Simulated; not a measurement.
Species: Ge3+. Configuration: [Ne] 3s2 3p5 3d10 4s1 4d1 (not the ground configuration). Method: Dirac Kohn-Sham, LDA (Slater exchange, Perdew-Wang correlation), spin-unpolarised, spherical densities, finite nucleus; open shells are shared between the two j in proportion to 2j + 1; Fermi nuclear charge, rms radius 4.0742 fm; computed with a radial shooting solver on a logarithmic mesh with Libxc functionals.

Unscreened Slater integrals over Kohn-Sham orbitals (cm^-1). Large and small components are both included. Empty in this configuration: 4p1/2.

integral,value
"F0(4d5/2,4d5/2)",71150
"F2(4d5/2,4d5/2)",37243
"F4(4d5/2,4d5/2)",24793
"F0(4d5/2,4d3/2)",71245
"F2(4d5/2,4d3/2)",37292
"G2(4d5/2,4d3/2)",37288
"G4(4d5/2,4d3/2)",24821
"F0(4d5/2,4s1/2)",84025
"G2(4d5/2,4s1/2)",29923
"F0(4d5/2,3d5/2)",95014
"F2(4d5/2,3d5/2)",15933
"F4(4d5/2,3d5/2)",6868.3
"G0(4d5/2,3d5/2)",6301.6
"G2(4d5/2,3d5/2)",6417.1
"G4(4d5/2,3d5/2)",4659.6
"F0(4d5/2,4p1/2)",81262
"G3(4d5/2,4p1/2)",28050
"F0(4d3/2,4d3/2)",71340
"F2(4d3/2,4d3/2)",37341
"F0(4d3/2,4s1/2)",84205
"G2(4d3/2,4s1/2)",30188
"F0(4d3/2,3d5/2)",95220
"F2(4d3/2,3d5/2)",15979
"G2(4d3/2,3d5/2)",6385.1
"G4(4d3/2,3d5/2)",4642.4
"F0(4d3/2,4p1/2)",81420
"G1(4d3/2,4p1/2)",45895
"F0(4s1/2,4s1/2)",112940
"F0(4s1/2,3d5/2)",142470
"G2(4s1/2,3d5/2)",14439
"F0(4s1/2,4p1/2)",105540
"G1(4s1/2,4p1/2)",71316
"F0(3d5/2,3d5/2)",291130
"F2(3d5/2,3d5/2)",137640
"F4(3d5/2,3d5/2)",86218
"F0(3d5/2,4p1/2)",127850
"G3(3d5/2,4p1/2)",10001
"F0(4p1/2,4p1/2)",99618

Time and hardware: the run behind this took 0.16 s of wall time on one thread of Arm Neoverse N1. The host was shared with other jobs.
